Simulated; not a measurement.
Results of a calculation; reference values are marked as such.
The zirconium ion Zr2+, configuration [Kr] 4d2 (the NIST ground configuration).

Level of theory: scalar-relativistic Kohn-Sham, revPBE, spin-polarised, spherical densities, point nucleus; open shells are filled with parallel spins first (spin-orbit coupling, left out, can overturn this in heavy ions) (a radial shooting solver on a logarithmic mesh with Libxc functionals).

Energy parts (eV):
part                       energy
total                  -97907.113
kinetic                100671.667
electron-nucleus      -235194.988
Hartree                 39713.080
exchange-correlation    -3096.873

Orbitals (lengths in bohr, moments of r in powers of bohr):
orbital	occ.	eigenvalue (eV)	<r^4>	<r>
1s up	1	-17840.60	8.869e-06	0.03706
1s down	1	-17840.61	8.869e-06	0.03706
2s up	1	-2484.477	0.001673	0.1626
2s down	1	-2484.309	0.001673	0.1626
2p up	3	-2216.793	0.001202	0.1417
2p down	3	-2216.673	0.001202	0.1417
3s up	1	-419.3098	0.09037	0.4583
3s down	1	-419.2279	0.09034	0.4583
3p up	3	-332.1160	0.1018	0.4620
3p down	3	-332.0244	0.1018	0.4620
3d up	5	-189.1396	0.1217	0.4524
3d down	5	-188.9892	0.1213	0.4524
4s up	1	-69.3705	4.269	1.216
4s down	1	-68.2534	4.170	1.209
4p up	3	-47.4121	7.281	1.368
4p down	3	-46.0838	7.129	1.359
4d up	2	-17.8761	41.14	1.994
4d down	0	-16.3131	43.34	2.011
5s up	0	-16.3231	190.5	3.181
5p up	0	-11.9126	399.1	3.832

The highest occupied level is 4d up at -17.876 eV. Spin moment in Bohr magnetons: 2.

Time and hardware: the run behind this took 0.22 s (wall time) on one thread (processor not recorded).
